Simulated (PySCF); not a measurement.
Magnetic shielding above rings: a mixed set.

NICS is the negative of the GIAO shielding at a point without a nucleus: at the ring centre (0) and 1 Å above and below it (1); zz is the component along the ring normal. Level: GIAO PBE0/pcSseg-1 (PySCF, non-relativistic, gas phase) on the GFN2-xTB geometries, one conformer each. Atom numbers follow the mapped SMILES.

Task: Order these rings by mean NICS(1)zz, lowest (most negative) first (ppm).
A. ring C7–C8–C9 in `[CH2:1]=[CH:2][SiH2:3][C@@:4]([CH3:5])([Cl:6])[CH:7]1[CH2:8][CH2:9]1`
B. ring C3–C4–C5–C6–C7–C8 in `[CH3:1][PH:2][c:3]1[cH:4][cH:5][cH:6][cH:7][cH:8]1`
C. ring C2–N3–C4–N5–N7 in `[SiH3:1][c:2]1[n:3][cH:4][n:5]([SiH3:6])[n:7]1`
D. ring C4–C5–C6–C7–C8–C10 in `[O:1]=[C:2]([OH:3])[c:4]1[cH:5][cH:6][cH:7][c:8]([OH:9])[cH:10]1`
E. ring C3–C4–P5–C6–C8 in `[CH2:1]=[CH:2][c:3]1[cH:4][pH:5][c:6]([CH3:7])[cH:8]1`
F. ring C6–C7–C8–C9–C10 in `[F:1][C:2]([F:3])([F:4])[S:5][c:6]1[cH:7][cH:8][cH-:9][cH:10]1` (charge -1)

Result: C (-33.4), F (-30.3), B (-28.2), D (-26.2), A (-25.1), E (-9.2).

```csv
SMILES,ring,NICS(0),NICS(1),NICS(1)zz,HOMA,rms pucker (Å),ring atoms with four or more neighbours
[SiH3]c1ncn([SiH3])n1,5-membered ring with 3 N; formal bonds all aromatic,-12.7,-12.6,-33.4,0.90,0.00,0
FC(F)(F)Sc1cc[cH-]c1,5-membered carbocycle; formal bonds all aromatic,-13.4,-11.5,-30.3,0.94,0.00,0
CPc1ccccc1,6-membered carbocycle; formal bonds all aromatic,-8.2,-11.2,-28.2,1.00,0.00,0
O=C(O)c1cccc(O)c1,6-membered carbocycle; formal bonds all aromatic,-9.4,-11.0,-26.2,0.99,0.00,0
C=C[SiH2][C@@](C)(Cl)C1CC1,3-membered carbocycle; formal bonds all single,-44.0,-9.4,-25.1,–,0.00,3
C=Cc1c[pH]c(C)c1,5-membered ring with P; bonds drawn aromatic by RDKit's count,-3.1,-5.2,-9.2,0.06,0.04,0
```

NICS(0) gives another order. The isotropic NICS(1) gives the same order. Over the 5 rings with a HOMA value its correlation coefficient with NICS(1)zz is -0.93. HOMA uses Krygowski's 1993 parameters; it is left out where a ring has a four-coordinate atom, a triple bond, no multiple bond or a kind of bond without parameters. NICS(1) and NICS(1)zz are means over the two faces.

Time and hardware: 6 timed runs behind this (PBE0/pcSseg-1 NMR shielding; inputs of 14 to 22 atoms) took 18 to 52 s of wall time each (median 26 s), on one thread of various AMD EPYC, Arm Neoverse and Intel Xeon processors (where recorded). Some hosts were shared with other jobs, which can slow a run.
